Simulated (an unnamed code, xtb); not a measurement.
Ranking isomers of C3H7GeNO2

8 gas-phase structures of C3H7GeNO2, from a drawn sample of its isomers (lower ones may exist). Each was relaxed with GFN2-xTB; where two conformers were screened, the lower at r2SCAN-D4/def2-SVP is listed:

A. `C[O][GeH2][O]CC#N`, a singlet
B. `C[N]([GeH3])C(=O)C=O`, a singlet
C. `C=CO[C](=O)[GeH2][NH2]`, a singlet
D. `N#CCOC[O][GeH3]`, a singlet
E. `C=N[C@@H]1C[O][GeH2][O]1`, a singlet
F. `C[C](=O)[GeH2][NH]C=O`, a singlet
G. `C[O][GeH]([C]#N)[O]C`, a singlet
H. `COC[O][GeH2][C]#N`, a singlet

Q: Which do you expect lowest at r2SCAN-D4/def2-SVP, and how would the others follow?

A: Calculated order at r2SCAN-D4/def2-SVP: F (0.0), B (39.5), E (63.3), G (64.5), C (86.9), A (87.7), H (115.4), D (147.8) kJ/mol. Less than 1 kcal/mol parts E and G; C and A, so the order within those pairs means little.

Energies above the lowest of each column, in kJ/mol; the last columns are at PBE0-D3(BJ)/def2-SVP geometries and were run for some of them only (a dash: not run or not comparable):

| structure | GFN2-xTB | HF/STO-3G | r2SCAN-D4/def2-SVP | PBE0-D3(BJ)/def2-SVP | CCSD(T)/def2-SVP + ΔMP2/def2-TZVPP |
| --- | --- | --- | --- | --- | --- |
| F | 54.9 | 147.6 | 0.0 | 0.0 | 0.0 |
| B | 48.7 | 143.7 | 39.5 | 40.2 | 48.5 |
| E | 0.0 | 65.2 | 63.3 | 56.6 | 31.7 |
| G | 109.5 | 0.0 | 64.5 | 63.7 | – |
| C | 118.2 | 173.2 | 86.9 | – | – |
| A | 81.3 | 80.4 | 87.7 | – | – |
| H | 123.3 | 6.0 | 115.4 | – | – |
| D | 114.4 | 93.7 | 147.8 | – | – |

CCSD(T)/def2-SVP + ΔMP2/def2-TZVPP puts F lowest of those it was run on; GFN2-xTB picks E, HF/STO-3G picks G. CCSD(T)/def2-SVP + ΔMP2/def2-TZVPP orders those it was run on as F (0.0), E (31.7), B (48.5) kJ/mol. Flexible structures stand in one conformer each, not always the lowest. Frequencies (GFN2-xTB) were run for B, E, F alone. The ΔMP2 step shifts differences by up to 35.1 kJ/mol, which makes them less sure. ΔMP2 is the change of the MP2 energy from the smaller to the larger basis.

Over these structures GFN2-xTB departs from r2SCAN-D4/def2-SVP by 30.0 kJ/mol on average once a common shift is removed. The r2SCAN-D4/def2-SVP energy: about 2.8 s on a shared host (unnamed code).

Hardware for the timed runs behind this: 2 threads of Intel Xeon at 2.7 GHz. The machines were shared with other jobs. The unnamed code was a development build.
